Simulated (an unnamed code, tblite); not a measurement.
Cost and result up the ladder for Cu(C2H4)F (C2H4CuF) (8 atoms). Charge 0, multiplicity 1. Geometry: B3LYP-D4/def2-SVP.

```xyz
8

Cu   -0.615    1.043    0.416
C     0.471   -0.197   -0.798
C     0.152   -0.851    0.370
H    -0.131   -0.327   -1.704
H     1.443    0.291   -0.928
H     0.859   -0.901    1.205
H    -0.714   -1.519    0.429
F    -1.464    2.462    1.010
```

The unnamed code on 2 threads of Arm Neoverse V1 on a shared host; xTB runs through tblite. Times are rough, summed over both states, and most runs start from the orbitals of an earlier one. PBE0-D4/def2-TZVP serves as the yardstick here, not as an exact answer. The other state is a doublet.

The xTB rows come from tblite.

Raw xTB energies of ions are shifted by several eV.

```
                          level  functions  wall time  vertical IE (eV)  difference from PBE0-D4/def2-TZVP (eV)
                       GFN1-xTB         29          -             14.14                                    4.43
                       GFN2-xTB         25          -             14.32                                    4.61
               PBE-D4/def2-TZVP        162       11 s              9.92                                    0.21
PBE0-D4/def2-TZVP (with forces)        162       24 s              9.71                                    0.00
```
